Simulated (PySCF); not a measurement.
## Ionisation energy of Rn⁴⁹⁺ by level of theory

Rn⁴⁹⁺ [Kr] 4d1 (2D) → Rn⁵⁰⁺ [Kr] (1S), as a difference of total energies. All numbers are calculated (PySCF 2.14, scalar relativity by spin-free X2C-1e, in an even-tempered Gaussian basis (18 s from 6.1 bohr⁻², ratio 2.5; 14 p from 8 bohr⁻², ratio 2.5; 8 d from 8 bohr⁻², ratio 2.5; 4 f from 32 bohr⁻², ratio 2.7; 3 g from 49 bohr⁻², ratio 2.7)). Correlated levels: outer shells: [Ar] 3d10 frozen; virtual orbitals above 40 to 60 times the deepest correlated orbital energy dropped. The calculations carry no spin-orbit coupling.

| method | ionisation energy (eV) |
| --- | --- |
| UHF | 2649.4 |
| LDA | 2652.4 |
| PBE | 2652.6 |
| PBE0 | 2652.3 |
| r2SCAN | 2651.6 |
| MP2 (outer shells) | 2649.3 |
| SCS-MP2 (outer shells) | 2649.3 |

A first-order spin-orbit estimate (lowest level to lowest level, LS coupling) adds 25.164 eV.

Breit and QED terms and the two-electron picture change are absent.

First order in ζ underestimates the shift of j = l − 1/2 levels at high Z.

For comparison: 2674 ± 4 eV (theoretical estimate listed by NIST; NIST Atomic Spectra Database, ionization energies).
